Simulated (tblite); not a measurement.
Species: C₃H₁₀BN.
Numbering: `[CH3:1][CH2:2][CH2:3][BH:4][NH2:5]` (hydrogens: H6, H7, H8 on C1; H9, H10 on C2; H11, H12 on C3; H13 on B4; H14, H15 on N5)

Geometry (GFN2-xTB, Å), atoms numbered from 1 in this order:
```
atom  x, y, z in Å
C1    -2.167    0.327    0.168
C2    -0.678    0.359    0.497
C3     0.138   -0.527   -0.446
B4     1.709   -0.571   -0.202
N5     2.304    0.148    0.814
H6    -2.341    0.676   -0.848
H7    -2.729    0.964    0.849
H8    -2.554   -0.687    0.251
H9    -0.535    0.024    1.527
H10   -0.322    1.391    0.426
H11   -0.258   -1.546   -0.390
H12   -0.050   -0.204   -1.474
H13    2.394   -1.227   -0.895
H14    1.793    0.735    1.452
H15    3.293    0.146    0.998
```

Level: GFN2-xTB in tblite, geometry and Hessian alike; calculated harmonic values, unscaled, isolated species. This tight-binding method is rough: wavenumbers can miss measured ones by several per cent, in bad cases by 10 to 20. Modes of hydrogen on boron can be 10 to 20 % off. One conformer, not necessarily the lowest.

Task: How many normal modes are there?

Result: 15 atoms, non-linear: 3N − 6 = 39.

Task: What is the point group of the computed structure, and how do the modes divide by symmetry?

Result: Cs. The vibrations span 24 a′ + 15 a″.

Task: How many distinct wavenumbers does the calculation give?

Result: 39: Cs has no degenerate species.

Task: How many fundamentals are allowed in the infrared by symmetry?

Result: 39 of 39: in Cs every mode is allowed. All fundamentals are allowed in the Raman spectrum.

Task: Zero-point energy?

Result: Half the sum of the wavenumbers, 28967 cm⁻¹, or 3.591 eV from 39 modes, 1.987 eV of it from above 1550 cm⁻¹.

Task: How far is the lowest real mode excited at 77 K, as a harmonic oscillator?

Result: 90.1 cm⁻¹ is a vibrational temperature θ of 130 K. The population of v = 1 over v = 0 is exp(−θ/T) = 0.19, and the mean quantum number is 0.23.

Timing: the GFN2-xTB harmonic vibrations run behind this (15 atoms in its input) took 0.47 s (wall time) on one thread of Arm Neoverse N1, with a peak memory of 0.18 GiB. The host was shared, so the time is rough.
